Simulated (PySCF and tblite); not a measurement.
4 regioisomers of C5H8F4:

```json
{"isomer": "A", "SMILES": "[CH3:1][CH2:2][C:3]([F:4])([F:5])[CH2:6][CH:7]([F:8])[F:9]"}
{"isomer": "B", "SMILES": "[CH3:1][C:2]([F:3])([F:4])[CH2:5][C:6]([CH3:7])([F:8])[F:9]"}
{"isomer": "C", "SMILES": "[CH3:1][C:2]([F:3])([F:4])[CH2:5][CH2:6][CH:7]([F:8])[F:9]"}
{"isomer": "D", "SMILES": "[CH3:1][CH2:2][C:3]([F:4])([F:5])[C:6]([CH3:7])([F:8])[F:9]"}
```

Computed spectrum of one of them (conformer average at 298.15 K; GFN2-xTB geometries, energies PBE0/pcSseg-1 (IEF-PCM, acetonitrile) (D3(BJ) added where defined), GIAO shieldings PBE0/pcSseg-1 (IEF-PCM, acetonitrile); references on GFN2-xTB geometries), in ppm: ¹H (against TMS): 2.30 (2H), 2.00 (3H), 1.26 (3H). ¹³C (against TMS): 128.5 (1C), 128.1 (1C), 28.4 (1C), 19.9 (1C), 7.7 (1C). ¹⁹F (against CFCl3): -129.6 (2F), -140.1 (2F). Of the H, only those on carbon are given.

(1) Which isomer is it?

Unscaled ¹⁹F shifts at such levels can be off by tens of ppm; differences between conformers or isomers are more reliable. Shifts are unscaled: against experiment ¹³C can be off by 15 ppm or more and ¹H by 0.8 ppm. The cap on conformers cut off some of the population, so the set may be incomplete.

Results:

(1) D. Signals are matched in order of shift, without assignment. After a straight-line scaling (slope 0.85 to 1.15) of computed carbon shifts, the largest errors are A 12.5 ppm (at 7.7), B 10.8 ppm (at 19.9), C 5.9 ppm (at 28.4), D 0.1 ppm (at 128.1). Assigned: ¹H (against TMS): 2.30 (H2, 2H), 2.00 (H7, 3H), 1.26 (H1, 3H). ¹³C (against TMS): 128.5 (C6), 128.1 (C3), 28.4 (C2), 19.9 (C7), 7.7 (C1). ¹⁹F (against CFCl3): -129.6 (F8/F9), -140.1 (F4/F5). For comparison, at another level (GFN2-xTB geometries, energies PBE0/pcSseg-1 (D3(BJ) added where defined), GIAO shieldings PBE0/pcSseg-1) the isomers give: A: ¹H (against TMS): 6.37 (H7, 1H), 2.47 (H6, 2H), 1.97 (H2, 2H), 1.19 (H1, 3H). ¹³C (against TMS): 128.6 (C3), 120.8 (C7), 46.6 (C6), 34.5 (C2), 8.7 (C1). ¹⁹F (against CFCl3): -124.5 (F4/F5), -135.1 (F8/F9). B: ¹H (against TMS): 2.48 (H5, 2H), 1.76 (H1/H7, 6H). ¹³C (against TMS): 127.8 (C2/C6), 51.2 (C5), 26.1 (C1/C7). ¹⁹F (against CFCl3): -108.4 (F3/F4/F8/F9). C: ¹H (against TMS): 6.34 (H7, 1H), 2.12 (H6, 2H), 1.99 (H5, 2H), 1.68 (H1, 3H). ¹³C (against TMS): 128.7 (C2), 122.5 (C7), 34.9 (C5), 32.2 (C6), 26.8 (C1). ¹⁹F (against CFCl3): -122.8 (F3/F4), -141.8 (F8/F9). D: ¹H (against TMS): 2.18 (H2, 2H), 1.86 (H7, 3H), 1.25 (H1, 3H). ¹³C (against TMS): 126.7 (C6), 126.4 (C3), 27.7 (C2), 19.4 (C7), 7.4 (C1). ¹⁹F (against CFCl3): -130.5 (F8/F9), -141.4 (F4/F5).

The run behind this (17 atoms in its input) needed 7.7 min of wall time on one thread of Arm Neoverse V2, with a peak memory of 1.3 GiB. The host was shared, so the time is rough.
